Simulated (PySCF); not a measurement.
Spin states and ions at one geometry of La(CN)3

PySCF 2.14.0, RKS BP86, La def2-SVP with ECP46, C def2-SVP, N def2-SVP; non-relativistic Hamiltonian with scalar-relativistic core potentials where named; density fitting; no spin-orbit coupling; singlets restricted, open shells unrestricted. The geometry is relaxed for charge 0, singlet, vacuum:

```xyz
7

La    0.0000    0.0000   -0.4517
C     2.4048    0.0000    0.1682
N     3.5738    0.0000    0.3421
C    -1.2024    2.0826    0.1682
N    -1.7869    3.0950    0.3421
C    -1.2024   -2.0826    0.1682
N    -1.7869   -3.0950    0.3421
```

Energies count from the relaxed state; an electron taken off or put on is at rest in vacuum. Charges and spins are Mulliken's.

Order these states by energy, lowest first.
A. charge 0, singlet, vacuum
B. charge +1, doublet, vacuum
C. charge 0, triplet, vacuum
D. charge -1, doublet, vacuum

D (-2.21 eV), A (0.00 eV), C (3.93 eV), B (10.51 eV).

How do charge and spin on the first atom follow?


| state | spin squared | charge on La1 (e) | spin on La1 (e) | dipole about the centre of mass (D) |
| --- | --- | --- | --- | --- |
| charge 0, singlet, vacuum | 0.00 | 1.25 | 0.00 | 5.33 |
| charge 0, triplet, vacuum | 2.00 | 0.89 | 0.98 | 3.32 |
| charge +1, doublet, vacuum | 0.75 | 1.53 | 0.06 | 3.65 |
| charge -1, doublet, vacuum | 0.75 | 0.48 | 1.01 | 2.14 |

With an electron taken off (doublet) the charges change, summed by element, by La +0.28 e, C +0.26 e, N +0.46 e. The vertical ionisation energy is 10.51 eV, against −ε(HOMO) = 8.04 eV of the relaxed state. The level lies 2.5 eV too high, as is usual for semilocal functionals and global hybrids, which keep a self-interaction error.

With an electron put on (doublet) the charges change, summed by element, by La -0.77 e, C +0.05 e, N -0.28 e. The vertical electron affinity is 2.21 eV, against −ε(LUMO) = 4.22 eV of the relaxed state. The basis has no diffuse functions, which an added electron needs. The added electron's level lies above zero.

Open shells may have lower solutions than those found. Hard to converge, so the more doubtful: charge 0, triplet, vacuum; charge +1, doublet, vacuum.

Run times: 5 timed runs behind this (inputs of 7 atoms) took 7 s to 2.1 min of wall time each (median 88 s), on 2 threads of Arm Neoverse N1. The hosts were shared with other jobs, which can slow a run.
